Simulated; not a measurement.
Input file for C₉H₁₄O₃, SMILES `C=C(C)C(=O)OC1CCCCO1`:

```yaml
crystal:
  periodic: [false, false, false]
  atoms:
    - {symbol: C, position_ang: [-2.396710, -3.170497, -0.394408]}
    - {symbol: C, position_ang: [-1.611431, -2.209385, 0.082303]}
    - {symbol: C, position_ang: [-0.921021, -2.275041, 1.405410]}
    - {symbol: C, position_ang: [-1.419874, -1.003466, -0.776077]}
    - {symbol: O, position_ang: [-1.909619, -0.841187, -1.860512]}
    - {symbol: O, position_ang: [-0.629028, -0.100101, -0.164390]}
    - {symbol: C, position_ang: [-0.282583, 1.078639, -0.908592]}
    - {symbol: C, position_ang: [-0.122776, 2.203586, 0.093307]}
    - {symbol: C, position_ang: [1.114700, 2.008684, 0.956532]}
    - {symbol: C, position_ang: [2.321409, 1.764275, 0.062125]}
    - {symbol: C, position_ang: [2.034880, 0.619532, -0.887019]}
    - {symbol: O, position_ang: [0.861727, 0.845768, -1.656000]}
    - {symbol: H, position_ang: [-2.582335, -4.077206, 0.169667]}
    - {symbol: H, position_ang: [-2.866331, -3.059847, -1.364076]}
    - {symbol: H, position_ang: [-1.221417, -1.444990, 2.049241]}
    - {symbol: H, position_ang: [-1.153992, -3.212063, 1.912186]}
    - {symbol: H, position_ang: [0.163097, -2.202445, 1.288247]}
    - {symbol: H, position_ang: [-1.076122, 1.270489, -1.629789]}
    - {symbol: H, position_ang: [-1.030869, 2.274587, 0.696131]}
    - {symbol: H, position_ang: [-0.034890, 3.132368, -0.479064]}
    - {symbol: H, position_ang: [0.968384, 1.149129, 1.619033]}
    - {symbol: H, position_ang: [1.271579, 2.880693, 1.596270]}
    - {symbol: H, position_ang: [3.211906, 1.531358, 0.653192]}
    - {symbol: H, position_ang: [2.542747, 2.665869, -0.519591]}
    - {symbol: H, position_ang: [2.835715, 0.490864, -1.616248]}
    - {symbol: H, position_ang: [1.932856, -0.319632, -0.327839]}
basis:
  gaussian: {orbitals: def2-TZVPP}
correlation: {method: ccsd_t}
output: {orbitals: {seedname: orbitals}}
```

```sh
$ dft run in.yaml --threads 6 --pin off --events-out ev --progress --plain --backend cuda
```

The program prints (abridged):

```
Functional definition: HF
3428 factors; integrals over basis functions are off by at most 1.0e-3 eV
mean field evaluation 1: about -15603.5504 eV, gradient 6.1e1 eV
mean field evaluation 2: about -15604.2513 eV, gradient 6.1e1 eV
mean field evaluation 4: about -15613.0986 eV, gradient 8.5e0 eV
mean field evaluation 8: about -15613.2954 eV, gradient 6.6e-1 eV
mean field evaluation 16: about -15613.2976 eV, gradient 2.7e-6 eV
mean field -15613.29762686 eV, -573.7781047137 hartree, gradient 2.7e-6 eV, S^2 0.000000; 0 other end points of the search recorded, 0 dependent functions left out; unrestricted orbitals would lower it
12 core orbitals not correlated: weight in the atoms' cores, before any rotation towards them, 1.000 or more for the frozen orbitals, at most 0.000 for the correlated occupied ones
reference -15613.29762686 eV, -573.7781047137 hartree; 34, 34 occupied and 522, 522 virtual orbitals, 3428 factors
second order -59.46686467 eV of doubles, -0.00000000 eV of singles
cycle   1  -59.51888599 eV  change   -5.2e-2 eV  update   1.7e-1
cycle   2  -60.97465912 eV  change    -1.5e0 eV  update   5.3e-2
cycle   3  -61.32495808 eV  change   -3.5e-1 eV  update   2.7e-2
cycle   4  -61.30104430 eV  change    2.4e-2 eV  update   6.8e-3
cycle   5  -61.29722000 eV  change    3.8e-3 eV  update   3.5e-3
cycle   6  -61.29989374 eV  change   -2.7e-3 eV  update   1.2e-3
cycle   7  -61.29966139 eV  change    2.3e-4 eV  update   5.6e-4
cycle   8  -61.29923106 eV  change    4.3e-4 eV  update   2.0e-4
cycle   9  -61.29927590 eV  change   -4.5e-5 eV  update   7.8e-5
cycle  10  -61.29936345 eV  change   -8.8e-5 eV  update   2.8e-5
cycle  11  -61.29930332 eV  change    6.0e-5 eV  update   1.1e-5
perturbative correction -2.69860789 eV, -0.0991720109 hartree
Total energy: -15677.29553807 eV, -576.1299845714 hartree
```

Hardware: 6 threads of an AMD EPYC 7R13 on a shared host and a share of an NVIDIA H100 80 GB. Wall time 4.5 min, peak host memory 3.4 GiB.

MP2 recovers 92.9 % of the CCSD(T) correlation energy and the triples give 4.2 %; T1 = 0.0129.
